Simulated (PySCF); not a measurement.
Trends in electronic spectra. Theory: TDDFT CAM-B3LYP/def2-SVPD, vertical, gas phase, core orbitals frozen in the response (PySCF). Geometries: GFN2-xTB; one conformer of each isolated species. Triplets are in the Tamm–Dancoff approximation. 'Strongest' means the level of largest summed f among the lowest 8 singlets; it needn't be the same kind of state in each.

Question: Rank by computed lowest triplet energy, lowest first.
A. `N#CC[Si@@H](Cl)CCl`
B. `F[C@@]12CC=C[C@@H]1C2`
C. `C[C@](F)(CF)C(F)F`
D. `[SiH2](CC#N)C(Cl)Cl`
E. `C#Cc1pc(C)oc1Cl`
F. `O[SiH2][Si@H]1C=CCC1`
G. `FCC[C@@H](F)C(F)F`

Answer: E (3.01 eV), B (4.16 eV), F (4.29 eV), D (5.93 eV), A (6.10 eV), G (8.86 eV), C (9.00 eV).

| SMILES | T1 (eV) | S1 (eV) | LUMO (eV) | gap (eV) | first f ≥ 0.01 (nm) | strongest (eV) | S1 mainly |
| --- | --- | --- | --- | --- | --- | --- | --- |
| C#Cc1pc(C)oc1Cl | 3.01 | 5.00 | -0.11 | 7.76 | 248 | 5.93 | H→L (93%) |
| F[C@@]12CC=C[C@@H]1C2 | 4.16 | 6.48 | 1.18 | 9.52 | 191 | 6.48 | H→L (90%) |
| O[SiH2][Si@H]1C=CCC1 | 4.29 | 5.80 | 0.36 | 8.85 | 214 | 6.66 | H→L (69%) |
| N#CC[SiH2]C(Cl)Cl | 5.93 | 6.55 | 0.45 | 10.30 | 173 | 7.93 | H→L (81%) |
| N#CC[Si@@H](Cl)CCl | 6.10 | 6.79 | 0.50 | 10.44 | 183 | 7.68 | H→L (77%) |
| FCC[C@@H](F)C(F)F | 8.86 | 9.20 | 1.17 | 12.19 | 133 | 9.73 | H→L (66%) |
| C[C@](F)(CF)C(F)F | 9.00 | 9.34 | 1.19 | 12.24 | 133 | 9.34 | H→L (58%) |

H and L stand for HOMO and LUMO.

- `C#Cc1pc(C)oc1Cl`: Löwdin shares by element: HOMO carbon 40% or more, phosphorus 14%, chlorine 13% (atoms not listed hold the other 34%); LUMO phosphorus 38%, carbon 37% or more, oxygen 12%.
- `F[C@@]12CC=C[C@@H]1C2`: Löwdin shares by element: HOMO carbon 76% or more (atoms not listed hold the other 24%); LUMO carbon 67% or more (atoms not listed hold the other 33%).
- `O[SiH2][Si@H]1C=CCC1`: Löwdin shares by element: HOMO carbon 49% or more, silicon 21% (atoms not listed hold the other 31%); LUMO silicon 49%, oxygen 15%, hydrogen 7% or more (atoms not listed hold the other 29%).
- `N#CC[SiH2]C(Cl)Cl`: Löwdin shares by element: HOMO chlorine 59%, carbon 18% or more, silicon 10%; LUMO chlorine 54%, carbon 18% or more, silicon 12% (atoms not listed hold the other 16%).
- `N#CC[Si@@H](Cl)CCl`: Löwdin shares by element: HOMO chlorine 58%, carbon 19% or more, silicon 10%; LUMO chlorine 41%, silicon 18%, carbon 14% or more (atoms not listed hold the other 27%).
- `FCC[C@@H](F)C(F)F`: Löwdin shares by element: HOMO carbon 30% or more, fluorine 22% or more (atoms not listed hold the other 48%); LUMO carbon 34% or more, hydrogen 24% or more (atoms not listed hold the other 42%).
- `C[C@](F)(CF)C(F)F`: Löwdin shares by element: HOMO carbon 32% or more, fluorine 25% or more (atoms not listed hold the other 44%); LUMO carbon 34% or more, hydrogen 19% or more (atoms not listed hold the other 48%).

Time and hardware: 7 timed runs behind this (TDDFT CAM-B3LYP/def2-SVPD; inputs of 12 to 17 atoms) needed 60 s to 2.3 min of wall time each (median 80 s), on one thread of Arm Neoverse N1 or Arm Neoverse V2 (where recorded). Some hosts were shared with other jobs, which can slow a run.
